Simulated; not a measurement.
Reactions of C$_{2}$H$_{8}$GeSi, SMILES `C=[C]([SiH3])[GeH3]`.

Isolated molecules relaxed with PBE0-D4/def2-TZVP; ΔE leaves out vibrations. CCSD(T)/CBS is the MP2 limit (def2-TZVPP, def2-QZVPP) plus CCSD(T) − MP2 in def2-TZVPP, frozen cores. This one scheme is used for every species. DFT in def2-TZVPP. B3LYP here is the variant with VWN-RPA as its local correlation; programs differ in this. For Br, Ge, Se outer-core shells are correlated without core-valence functions, which leaves a few kJ/mol of doubt a bond. Scalar relativity is left out up to krypton. Each species was taken in one conformer, which may not be the lowest.

```tsv
reaction	ωB97X-V (kJ/mol)	B3LYP-D4 (kJ/mol)	MP2/CBS(def2) (kJ/mol)
`C=[C]([SiH3])[GeH3]` + `BNC` → `B[N](C)[GeH3]` + `C=C[SiH3]`	-6	-4	-4
`C=[C]([SiH3])[GeH3]` + `S[SiH2]Cl` → `Cl[SiH2][S][GeH3]` + `C=C[SiH3]`	-56	-56	-55
`C=[C]([SiH3])[GeH3]` + `COB(C)O` → `COB(C)O[SiH3]` + `C=[CH][GeH3]`	-83	-85	-81
`C=[C]([SiH3])[GeH3]` + HBr → `C=C([SiH3])Br` + GeH₄	33	31	37
`C=[C]([SiH3])[GeH3]` + `[GeH3][SeH]` → `[GeH3][Se][GeH3]` + `C=C[SiH3]`	-70	-72	-71
`C=[C]([SiH3])[GeH3]` + CH₃OH → `C[O][GeH3]` + `C=C[SiH3]`	-34	-33	-24
`C=[C]([SiH3])[GeH3]` + `[OH][Al]([SH])[SH]` → `[SiH3][O][Al]([SH])[SH]` + `C=[CH][GeH3]`	-106	-107	-102
`C=[C]([SiH3])[GeH3]` + CH₃OH → `C=C([SiH3])OC` + GeH₄	26	26	46
`C=[C]([SiH3])[GeH3]` + `B[CH2][GeH2][SeH]` → `B[CH2][GeH2][SiH3]` + `C=[C]([GeH3])[SeH]`	81	80	83
`C=[C]([SiH3])[GeH3]` + `NC1=C[SiH2]1` → `[GeH3][NH]C1=C[SiH2]1` + `C=C[SiH3]`	-18	-19	-16
```

(1) Give the CCSD(T)/CBS values in the same order. (An estimate is asked.)

Largest T1 diagnostic: 0.013, for `NC1=C[SiH2]1`.

Answers

(1) Computed: -5, -54, -82, 38, -69, -26, -104, 41, 80, -17 kJ/mol.

Wall times of runs on species here (2 to 15 atoms): PBE0-D4/def2-TZVPP single point (24 runs), 0.5 to 17 s each on 2 to 4 threads, plus one NVIDIA H100 GPU for one of the runs; CCSD(T)/def2-TZVPP single point (24 runs), 0.89 s to 4.8 min each on 2 to 4 threads, plus one NVIDIA H100 GPU for 2 of the runs. They ran on various AMD EPYC, Arm Neoverse and Intel Xeon processors (where recorded). Some hosts and some GPUs were shared, so the times are rough. The program was a development build.
